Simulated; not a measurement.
The same redistribution along the group B, Al, Ga, In.

Computed with an electronic-structure code on PBE0-D4/def2-TZVP structures; ΔE is electronic, products minus reactants. CCSD(T)/CBS is the MP2 limit (def2-TZVPP, def2-QZVPP) plus CCSD(T) − MP2 in def2-TZVPP, frozen cores. This one scheme is used for every species. DFT in def2-TZVPP. B3LYP here is the variant with VWN-RPA as its local correlation; programs differ in this. Elements past krypton have def2 core potentials. For Br, Ga, In outer-core shells are correlated without core-valence functions, which leaves a few kJ/mol of doubt a bond. Scalar relativity is left out up to krypton. Each species was taken in one conformer, which may not be the lowest.

```
                                                         reaction  B3LYP-D4 (kJ/mol)  CCSD(T)/CBS(def2) (kJ/mol)
                   `BN` + `F[Si]1(Br)CC1` → `NBBr` + `F[SiH]1CC1`                 11                          10
`[NH2][AlH2]` + `F[Si]1(Br)CC1` → `[NH2][AlH][Br]` + `F[SiH]1CC1`                -75                         -77
`[NH2][GaH2]` + `F[Si]1(Br)CC1` → `[NH2][GaH][Br]` + `F[SiH]1CC1`                -45                         -45
`[NH2][InH2]` + `F[Si]1(Br)CC1` → `[NH2][InH][Br]` + `F[SiH]1CC1`                -51                         -54
```

Largest T1 diagnostic: 0.016, for `[NH2][InH2]`.

Wall-clock times of runs on species here (6 to 9 atoms): PBE0-D4/def2-TZVPP single point (10 runs), 0.45 to 4.5 s each; PBE0-D4/def2-TZVP vibrational analysis (9 runs), 9 s to 2.2 min each. They ran on 2 to 4 threads of AMD EPYC 9R45 or Intel Xeon Platinum 8259CL (where recorded). Some hosts were shared, so the times are rough. The program was a development build.
